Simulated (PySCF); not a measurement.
Two species compared at the same levels of theory.

First species: C₆H₈F₄.
Numbering: `[F:1][CH:2]([F:3])[C@H:4]1[C@H:5]([F:6])[CH2:7][CH2:8][C@@H:9]1[F:10]` (hydrogens: H11 on C2; H12 on C4; H13 on C5; H14, H15 on C7; H16, H17 on C8; H18 on C9)

Second species: chloropyrazine, C4H3ClN2.
Z-matrix (Å and degrees, PBE0-D3(BJ)/def2-SVP geometry), rows numbered from 1:
```
Cl
C   1  1.7292
C   2  1.4040  1  119.08
N   3  1.3229  2  120.55  1  -179.91
C   4  1.3322  3  117.36  2    -0.00
C   5  1.3933  4  121.42  3    -0.04
N   2  1.3138  1  118.37  3  -179.95
H   3  1.0945  2  120.74  1     0.09
H   5  1.0947  4  117.54  3   179.94
H   6  1.0951  5  121.28  4  -179.98
```

Levels: B3LYP/def2-SVPD for HOMO energy, LUMO energy, HOMO–LUMO gap and static isotropic polarisability; TDDFT B3LYP/def2-SVPD for lowest singlet excitation; TDA B3LYP/def2-SVPD for lowest triplet excitation (Tamm–Dancoff); ΔSCF B3LYP/def2-SVPD for vertical ionisation energy. Geometries: PBE0-D3(BJ)/def2-SVP. All species are isolated and taken at one optimised geometry, non-relativistic unless stated. Electronic properties by PySCF.

Values for the first species:

- HOMO energy: -9.13 eV
- LUMO energy: 0.30 eV
- HOMO–LUMO gap: 9.43 eV
- Lowest singlet excitation: 8.57 eV
- Lowest triplet excitation (Tamm–Dancoff): 8.37 eV
- Static isotropic polarisability: 71.1 au
- Vertical ionisation energy: 11.22 eV

(1) Estimate the same properties for the second species, and the change in each.

## Answers

(1) 
| property | first | second | second less first |
| --- | --- | --- | --- |
| HOMO energy | -9.13 eV | -7.58 eV | +1.55 eV |
| LUMO energy | 0.30 eV | -2.14 eV | -2.44 eV |
| HOMO–LUMO gap | 9.43 eV | 5.44 eV | -3.99 eV |
| lowest singlet excitation | 8.57 eV | 4.10 eV | -4.47 eV |
| lowest triplet excitation (Tamm–Dancoff) | 8.37 eV | 3.44 eV | -4.93 eV |
| static isotropic polarisability | 71.1 au | 73.5 au | +2.4 au |
| vertical ionisation energy | 11.22 eV | 9.82 eV | -1.40 eV |

On the first: No computed singlet falls in the visible range (750 to 380 nm, 1.65 to 3.26 eV); S1 lies 5.31 eV above its blue end. The vertical singlet–triplet gap S1 − T1 is 0.20 eV (TDDFT singlet less Tamm–Dancoff triplet; S1: HOMO→LUMO, weight 0.96; T1: HOMO→LUMO, weight 0.76).

On the second: The polarisability is 10.89 Å³ as a volume (1 au = 0.148185 Å³), or 1.27 au for each of the 58 electrons. S1 lies 1.34 eV below the HOMO–LUMO gap; its leading configuration is HOMO→LUMO, weight 1.00.

One conformer stands for the species.

Of two timed runs behind this (TDDFT B3LYP/def2-SVPD; inputs of 10 to 18 atoms), the shorter took 82 s of wall time and the longer 6.6 min, on one thread of Arm Neoverse V1 or Intel Xeon 6975P-C. The hosts were shared with other jobs, which can slow a run.
